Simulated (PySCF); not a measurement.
Harmonic spectrum computed at PBE0 in the def2-TZVP basis family (core potentials from Rb on, PySCF, no spin–orbit coupling):

```tsv
ω (cm⁻¹)	IR (km/mol)
71	58.0
814	54.9
821	560
```

Q: Which molecule gave it? In each, all ligands are bound to the one heavy central atom.
A. ZrO₂ (singlet)
B. CeO₂ (singlet)
C. ReO₂ (quartet)
D. OsO₂ (triplet)
E. ThO₂ (singlet)

A: B. It has C2v symmetry with Ce–O 1.799 Å (×2).

Time and hardware: 5 timed runs behind this took 16 s to 2.5 min of wall time each (median 27 s), on 2 to 4 threads of various AMD EPYC and Arm Neoverse processors (where recorded). Some shared hosts.
